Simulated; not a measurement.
Isoelectronic series with 75 electrons, each ion in its NIST ground configuration. All-electron calculation, Dirac Kohn-Sham, BLYP, spin-unpolarised, spherical densities, finite nucleus; open shells fill j = l - 1/2 first; Fermi nuclear charge, rms radius of each element as measured or else 0.836 A^(1/3) + 0.57 fm. Program: a radial shooting solver on a logarithmic mesh with Libxc functionals. Total energies (hartree) and mean radii <r> (bohr) (* marks an orbital that is empty in some or all of the ions):

ion    configuration  E (hartree)  6s1/2*   5d5/2   5d3/2   5p3/2
Cf23+  [Xe] 4f14 5d7  -32888.8955   1.022  0.7059  0.6879  0.6517
Es24+  [Xe] 4f14 5d7  -33761.4897  0.9961  0.6899  0.6721  0.6387
Fm25+  [Xe] 4f14 5d7  -34650.0058  0.9712  0.6747  0.6570  0.6262
Md26+  [Xe] 4f14 5d7  -35555.2844  0.9476  0.6602  0.6427  0.6142
No27+  [Xe] 4f14 5d7  -36477.4382  0.9250  0.6463  0.6290  0.6027
Lr28+  [Xe] 4f14 5d7  -37416.3169  0.9034  0.6331  0.6159  0.5916
Rf29+  [Xe] 4f14 5d7  -38373.3067  0.8827  0.6205  0.6034  0.5809
Db30+  [Xe] 4f14 5d7  -39348.3472  0.8628  0.6084  0.5914  0.5705
Sg31+  [Xe] 4f14 5d7  -40341.8766  0.8437  0.5968  0.5799  0.5606
Bh32+  [Xe] 4f14 5d7  -41354.3586  0.8254  0.5856  0.5688  0.5510
Hs33+  [Xe] 4f14 5d7  -42386.5626  0.8078  0.5749  0.5582  0.5417
Mt34+  [Xe] 4f14 5d7  -43437.4140  0.7908  0.5646  0.5480  0.5327
Ds35+  [Xe] 4f14 5d7  -44509.0777  0.7744  0.5547  0.5381  0.5240

Cost: 13 timed runs behind this needed 0.16 to 0.17 s of wall time each (median 0.16 s), on one thread (processor not recorded).
